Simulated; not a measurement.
Results of a calculation; reference values are marked as such.
Spin polarisation of the 6d6 shell in neutral hassium. Start: [Rn] 5f14 6d(up 3, down 3) 7s2; electrons of 6d are moved from spin down to spin up, other shells keep equal spins. Code: a radial shooting solver on a logarithmic mesh with Libxc functionals. Model: scalar-relativistic Kohn-Sham, r2SCAN, spin-polarised, spherical densities, finite nucleus; meta-GGA in the generalised Kohn-Sham scheme; Fermi nuclear charge, rms radius of each element as measured or else 0.836 A^(1/3) + 0.57 fm. Estimate the energy gained and the exchange splitting at a moment of 4 Bohr magnetons.

Answer. At moment 4 the spin-polarisation energy is -2.886 eV and the 6d exchange splitting 2.876 eV, that is 0.719 eV per Bohr magneton; E = -I m^2/4 would give I = 0.722 eV.

Cost: of two timed runs behind this, the shorter took 0.23 s of wall time and the longer 0.25 s, on one thread (processor not recorded).
